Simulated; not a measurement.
Ionisation ladder of mercury, from Hg66+ to Hg79+. Each ion is in the ground configuration listed by NIST, and IE = E(next ion) - E(this ion), with E = 0 for the bare nucleus. Calculated with a radial shooting solver on a logarithmic mesh with Libxc functionals: non-relativistic Kohn-Sham, LDA (Slater exchange, Perdew-Wang correlation), spin-unpolarised, spherical densities, point nucleus; relativity is left out, which matters for an element this heavy.

species,configuration,E (hartree),"IE, Delta-SCF (eV)",-e(HOMO) (eV),HOMO,<r> HOMO (bohr),"IE, NIST (eV)",kind,error (eV)
Hg66+,[Ne] 3s2 3p2,-13222.6147,7343.5,7277.0,3p,0.173,8010,theory,-666.5
Hg67+,[Ne] 3s2 3p1,-12952.7452,7476.3,7410.0,3p,0.172,8160,theory,-683.7
Hg68+,[Ne] 3s2,-12677.9976,7744.7,7683.7,3s,0.183,8470,theory,-725.3
Hg69+,[Ne] 3s1,-12393.3866,7862.1,7805.0,3s,0.182,8620,theory,-757.9
Hg70+,[Ne],-12104.4613,18323.4,18146.2,2p,0.0661,18550,theory,-226.6
Hg71+,[He] 2s2 2p5,-11431.0881,18678.9,18500.9,2p,0.0657,18910,theory,-231.1
Hg72+,[He] 2s2 2p4,-10744.6508,19035.7,18857.1,2p,0.0654,19310,theory,-274.3
Hg73+,[He] 2s2 2p3,-10045.1019,19393.3,19214.4,2p,0.0651,19680,theory,-286.7
Hg74+,[He] 2s2 2p2,-9332.4129,19750.7,19572.1,2p,0.0647,22120,theory,-2369.3
Hg75+,[He] 2s2 2p1,-8606.5863,20107,19929.1,2p,0.0644,22580,theory,-2473.4
Hg76+,[He] 2s2,-7867.6827,20603,20458,2s,0.0764,23170,theory,-2567.2
Hg77+,[He] 2s1,-7110.5444,20876,20745,2s,0.0762,23544.1,theory,-2668.0
Hg78+,[He],-6343.3606,85748,85146,1s,0.0189,94124.7,theory,-8376.7
Hg79+,1s1,-3192.1814,86864,86339,1s,0.0188,95898.2,theory,-9034.5

Reference values: NIST Atomic Spectra Database (exp. = measured, semi-emp. = semi-empirical, theory = theoretical value adopted there). The ionisation energy per charge of the ion left behind rises most, in proportion, at Hg78+ ([He]), from 267.64 to 1085.4 eV. Relativity is left out here, which matters for elements this heavy. Spin polarisation and multiplet splitting are left out, so open shells lie too high by an amount that depends on their filling.

Beside tabulated values, note that spin-unpolarised runs miss the spin-polarisation part of the exchange energy of open shells.

Run times: 14 timed runs behind this took 0.01 to 0.04 s of wall time each (median 0.03 s), on one thread (processor not recorded).
